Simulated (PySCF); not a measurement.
All values below come from B3LYP-D3(BJ)/def2-TZVP // BP86-D3(BJ)/def2-SVP run with PySCF 2.14.0. Isolated molecules, 0 K electronic values unless said otherwise. One relaxed conformer stands for a flexible species; it need not be the lowest. B3LYP has the VWN-RPA correlation part, as in Gaussian. 

Reference species: [Zr(formamidinato)(F)3] (neutral, multiplicity 1).

The coordination number is 6 and the charge on the central atom (Mulliken) comes out as 1.77 e.

Changed species: [Zr(formamidinato)(NH2)3] (X = NH2; the reference has X = F).

Q: Predict the effect on the coordination number and charge on the central atom (Mulliken).

A: the coordination number stays essentially unchanged; the charge on the central atom (Mulliken) drops by 0.07 e, to 1.70 e.
